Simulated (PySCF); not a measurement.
Species: C7H8.
Numbering: `[CH2:1]=[CH:2][CH2:3][CH:4]=[C:5]1[CH:6]=[CH:7]1`

Structure used (GFN2-xTB), in Å, numbered top down from 1:
```
atom  x, y, z in Å
C1    -2.9549   -0.0775    0.3981
C2    -1.6877    0.0053    0.7572
C3    -0.6213    0.6856   -0.0450
C4     0.4065   -0.3188   -0.5032
C5     1.6652   -0.2794   -0.1412
C6     3.0335   -0.7661   -0.1427
C7     2.7837    0.3239    0.5633
H8    -3.3147    0.3751   -0.5123
H9    -3.6895   -0.5934    0.9937
H10   -1.3446   -0.4627    1.6715
H11   -0.1286    1.4447    0.5680
H12   -1.0728    1.1766   -0.9117
H13    0.0464   -1.1110   -1.1445
H14    3.7312   -1.4924   -0.4832
H15    3.1430    1.0979    1.1976
```

NICS is the negative of the GIAO shielding at a point without a nucleus: at the ring centre (0) and 1 Å above and below it (1); zz is the component along the ring normal. Level: GIAO PBE0/pcSseg-1 (PySCF, non-relativistic, gas phase) on the GFN2-xTB geometry, one conformer.

Ring bond lengths (Å), with Mayer bond orders in brackets: C5–C6 1.452 (0.88), C6–C7 1.322 (1.65), C7–C5 1.453 (0.88).

Task: Give the NICS values of each ring in ppm.

Result: 
| ring | type | NICS(0) | NICS(1), two faces | NICS(1)zz, two faces | rms pucker (Å) | centre to ring atoms, mean (Å) |
| --- | --- | --- | --- | --- | --- | --- |
| C5–C6–C7 | 3-membered carbocycle; formal bonds 1 double, 2 single | -22.6 | -7.5 / -7.4 | -11.2 / -11.0 | 0.00 | 0.81 |

Task: What can be read from them?

Result: 
- C5–C6–C7: mean NICS(1)zz -11.1 ppm, shielded. NICS(0) lies 15 ppm below the mean NICS(1).

Task: What does the geometric index give? HOMA = 1 − mean of α(R − Ropt)² over the ring bonds, with Krygowski's 1993 parameters (CC: Ropt 1.388 Å, α 257.7 Å⁻²).

Result: 
- C5–C6–C7: HOMA -0.09 = 1 − EN − GEO, with mean bond length 1.409 Å, EN = α(Ropt − mean)² = 0.116 and GEO = α × variance = 0.971.

Task: What are the shieldings of the ring atoms and their hydrogens in the same run (means over atoms taken as equivalent)?

Result: 
| atoms | environment | σ isotropic (ppm) | principal values of the symmetric part, first atom (ppm) |
| --- | --- | --- | --- |
| C5 | fully substituted alkene carbon | 70.2 | -39.5, 44.0, 206.0 |
| C6 | alkene CH carbon | 44.3 | -71.4, 13.9, 190.3 |
| C7 | alkene CH carbon | 45.2 | -71.7, 14.0, 193.2 |
| H14 | vinylic hydrogen | 23.50 | 21.4, 24.0, 25.1 |
| H15 | vinylic hydrogen | 23.42 | 21.0, 24.4, 24.9 |

The PBE0/pcSseg-1 NMR shielding run behind this (15 atoms in its input) needed 17 s (wall time) on one thread of Arm Neoverse V1, with a peak memory of 0.72 GiB. The host was shared, so the time is rough.
